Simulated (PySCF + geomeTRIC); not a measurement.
Caution, from a PySCF single point (B3LYP-D3(BJ)/def2-TZVPD) at this geometry: the highest occupied level lies above zero, so the state may not be bound.

Species: C2H5O, SMILES `[CH2-]OC` (charge -1, multiplicity 1).

Q: Give a relaxed geometry from B3LYP-D3(BJ)/def2-TZVPD (PySCF + geomeTRIC).

A: This is not unique; one that fits is the end point of this relaxation, one of several conformers (outside a Z-matrix the atoms follow the SMILES, hydrogens last).
Z-matrix (Å, degrees):
```
O
C 1 1.3914
H 2 1.1030 1 108.25
H 2 1.1037 3 108.88 1 -122.17
H 2 1.1038 3 108.82 4 -115.66
C 1 1.4867 2 111.81 3 -179.85
H 6 1.1070 1 104.72 2 125.07
H 6 1.1071 7 105.09 1 -110.09
```
